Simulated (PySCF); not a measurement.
## Ionisation energy of Sg⁶³⁺ by level of theory

Sg⁶³⁺ [Kr] 4d7 [4d3/2^4 4d5/2^3, M_J = 9/2] → Sg⁶⁴⁺ [Kr] 4d6 [4d3/2^4 4d5/2^2, M_J = 4], as a difference of total energies. Computed with PySCF 2.14 in an uncontracted even-tempered set (15 s from 12 bohr⁻², ratio 2.8; 14 p from 15 bohr⁻², ratio 2.8; 9 d from 15 bohr⁻², ratio 2.8; 3 f from 61 bohr⁻², ratio 3), with the two-component X2C-1e Hamiltonian. Correlated levels: [Ar] 3d10 frozen; the 86 highest virtual spinors dropped. "Screened" scales the spin-orbit matrix elements by Boettger's factors to mimic the two-electron term; Breit and QED terms are absent.

```tsv
method	ionisation energy (eV)
GHF (spin-free)	4403.4
GMP2 (spin-free)	4403.7
GHF (screened spin-orbit)	4358.6
GMP2 (screened spin-orbit)	4358.4
```

Breit and QED terms and the two-electron picture change are absent.

The spin-free rows relax to the high-spin LS determinant and lack the spin-orbit shift.

The labels give the starting determinants; with spin-orbit coupling the two ends relaxed to ⟨J²⟩ = 24.75, ⟨L²⟩ = 17.06, ⟨S²⟩ = 2.77 and ⟨J²⟩ = 20.00, ⟨L²⟩ = 14.33, ⟨S²⟩ = 3.00.

For comparison: 4360 ± 19 eV (theoretical estimate listed by NIST; NIST Atomic Spectra Database, ionization energies).
